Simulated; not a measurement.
**Pulling the pair apart**

The pair of Cu⁺ (SMILES [Cu+], atom 1) and CS₂ (SMILES S=C=S, atoms 2–4), both closed shells, in one local arrangement (a lower one may exist), relaxed at PBE0-D4/def2-TZVP:

| atom | x (Å) | y (Å) | z (Å) |
| --- | --- | --- | --- |
| Cu1 | -0.2408 | 0.2147 | -2.1609 |
| S2 | 1.0236 | -0.9155 | 1.6023 |
| C3 | 0.1152 | -0.1028 | 0.6988 |
| S4 | -0.8980 | 0.8037 | -0.1402 |

CS₂ is shifted rigidly along the line between the mean atom positions of the two fragments (negative: closer). Counterpoise interaction energies in kJ/mol. Program: an electronic-structure code. Basis: def2-TZVPPD. Cores are frozen in the correlated methods. The 3s and 3p shells of Cu and Zn are frozen; filled d shells are correlated.

| shift (Å) | PBE0-D4 | wB97M-V | HF |
| --- | --- | --- | --- |
| -0.22 | -161.7 | -146.9 | -36.3 |
| -0.11 | -174.5 | -161.8 | -65.5 |
| 0.00 | -178.0 | -166.9 | -83.3 |
| 0.11 | -175.1 | -165.2 | -92.7 |
| 0.26 | -164.5 | -155.7 | -96.3 |
| 0.55 | -137.1 | -128.6 | -87.2 |
| 1.10 | -85.4 | -76.9 | -56.4 |
| 2.21 | -30.2 | -23.9 | -20.9 |

Q: What does CCSD(T) give at these shifts? (An estimate is asked for; the value comes from the calculation.)

A: The calculation gives: -116.4, -133.1, -140.2, -140.5, -133.7, -110.8, -65.1, -20.6 kJ/mol. For zero shift, CCSD(T) at an estimated basis limit (MP2 extrapolated from triple and quadruple zeta, plus CCSD(T) − MP2 in triple zeta) gives -160.2 kJ/mol. These are counterpoise interaction energies, counted from the two frozen fragments.

No T1 diagnostic of these runs exceeds 0.023.

For scale, one of the runs: CCSD(T)/def2-TZVPPD, 206 basis functions, launched by `dft run in.yaml --threads 4 --pin off --events-out ev --progress --plain --max-ram 9574MiB`. The run took 17 s on 4 CPU threads of an Arm Neoverse V2 (shared host), with 1.7 GiB of host memory at its peak.
